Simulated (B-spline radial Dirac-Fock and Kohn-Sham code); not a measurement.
Levels of muonic ²⁵⁸Md

Nucleus: ²⁵⁸Md, Fermi distribution (skin thickness 2.3 fm), rms radius 5.8921 fm (empirical formula).

Level of theory: the Dirac equation of a negative muon with reduced mass in the field of a spherical finite nucleus, with the Uehling potential to all orders; nuclear polarisation, deformation, hyperfine structure, self-energy, higher-order vacuum polarisation, relativistic recoil and electron screening are left out; a radial finite-basis atomic code. For strongly deformed nuclei the low levels mix with nuclear rotations, which this model lacks.

```tsv
level	binding (keV)	point nucleus, no QED (keV)	vacuum polarisation (keV)	⟨r⟩ (fm)
1s1/2	13830	34230	84.059	7.7
2s1/2	5069	8936	27.813	21.1
2p1/2	7062	8936	47.955	13.1
2p3/2	6781	7433	44.536	13.7
3s1/2	2553	3792	11.494	42.3
3p1/2	3178	3792	16.723	31.7
3p3/2	3108	3343	16.028	32.5
3d3/2	3338	3343	18.453	24.9
3d5/2	3244	3237	16.961	26.0
```

Problem. By how much does the finite nuclear size lower the 1s binding energy?

Solution. By 20490 keV, 59.86 % of the point-nucleus value (point value plus vacuum polarisation less the binding energy). The 1s orbit has ⟨r⟩ = 7.7 fm.

Values without a named source are computed, but for edge energies of neutral atoms, which are taken from tables.
